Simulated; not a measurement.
All-electron atom: Mn XIX in [He] 2s2 2p2.5 3p0.5 (fractional occupations, a model configuration). All-electron calculation, non-relativistic Kohn-Sham, BLYP, spin-polarised, spherical densities, point nucleus; open shells are filled with parallel spins first. Program: a radial shooting solver on a logarithmic mesh with Libxc functionals.

Local quantities along the radius. ELF = 1/(1 + alpha^2) is the electron localisation function; alpha = (tau - tau_W)/tau_unif compares the Pauli kinetic energy density with that of the uniform gas (summed over spins); 4 pi r^2 rho is in e/bohr; r v_xc is r times the local exchange-correlation potential of spin up (hartree bohr); s = |grad rho|/(2 (3 pi^2)^(1/3) rho^(4/3)) is the reduced gradient.

| r (bohr) | ELF | alpha | 4 pi r^2 rho | r v_xc | s |
|---|---|---|---|---|---|
| 0.003129 | 1.000 | 0.007217 | 1.117 | -0.1036 | 0.3880 |
| 0.003883 | 1.000 | 0.007595 | 1.657 | -0.1182 | 0.3930 |
| 0.004858 | 1.000 | 0.008116 | 2.470 | -0.1365 | 0.3994 |
| 0.006029 | 1.000 | 0.008791 | 3.587 | -0.1577 | 0.4073 |
| 0.007483 | 1.000 | 0.009713 | 5.138 | -0.1828 | 0.4173 |
| 0.009362 | 1.000 | 0.01106 | 7.319 | -0.2133 | 0.4305 |
| 0.01162 | 1.000 | 0.01293 | 10.07 | -0.2473 | 0.4470 |
| 0.01454 | 1.000 | 0.01585 | 13.62 | -0.2871 | 0.4690 |
| 0.01804 | 1.000 | 0.02029 | 17.60 | -0.3293 | 0.4969 |
| 0.02239 | 0.999 | 0.02761 | 21.82 | -0.3739 | 0.5334 |
| 0.02801 | 0.998 | 0.04120 | 25.80 | -0.4203 | 0.5838 |
| 0.03477 | 0.996 | 0.06666 | 28.42 | -0.4618 | 0.6488 |
| 0.04349 | 0.985 | 0.1233 | 28.97 | -0.4972 | 0.7382 |
| 0.05398 | 0.941 | 0.2512 | 26.94 | -0.5205 | 0.8466 |
| 0.067 | 0.762 | 0.5583 | 22.88 | -0.5327 | 0.9570 |
| 0.08382 | 0.401 | 1.221 | 18.21 | -0.5388 | 0.9827 |
| 0.104 | 0.225 | 1.859 | 15.41 | -0.5583 | 0.7761 |
| 0.1301 | 0.296 | 1.543 | 15.59 | -0.6402 | 0.4567 |
| 0.1615 | 0.594 | 0.8266 | 17.73 | -0.7440 | 0.3764 |
| 0.2005 | 0.816 | 0.4746 | 18.93 | -0.8115 | 0.4979 |
| 0.2508 | 0.871 | 0.3842 | 16.58 | -0.8181 | 0.7396 |
| 0.3113 | 0.800 | 0.5007 | 11.28 | -0.7555 | 1.091 |
| 0.3894 | 0.406 | 1.210 | 5.739 | -0.6429 | 1.589 |
| 0.4833 | 0.098 | 3.033 | 2.616 | -0.5427 | 1.901 |
| 0.5998 | 0.092 | 3.138 | 1.376 | -0.5286 | 1.833 |
| 0.7504 | 0.154 | 2.347 | 0.7319 | -0.4716 | 2.489 |
| 0.9314 | 0.094 | 3.099 | 0.2767 | -0.3708 | 4.570 |
| 1.165 | 0.017 | 7.537 | 0.05416 | -0.2794 | 10.33 |
| 1.446 | 0.001 | 30.60 | 0.005282 | -0.2024 | 28.11 |
| 1.795 | 0.000 | 228.7 | 0.0002081 | -0.1403 | 101.0 |

On this mesh the ELF has minima near r = 0.10, 0.54 bohr, which separate the shells, and maxima near 0.25 (0.87), 0.75 (0.15).

Self-consistent cycle (total energy in hartree, residual of the potential): 1: -894.874809, 2e+01; 2: -895.845744, 1e+01; 3: -896.709949, 8e-02; 4: -896.710056, 4e-02; 5: -896.710066, 1e-03; 6: -896.710066, 6e-06; 7: -896.710066, 6e-06; 8: -896.710066, 3e-06; 9: -896.710066, 1e-06; 10: -896.710066, 7e-07; 11: -896.710066, 3e-07; 12: -896.710066, 2e-09.

Timing: the calculation behind this took 0.11 s of wall time on one thread of Arm Neoverse N1. The host was shared with other jobs, which can slow a run.
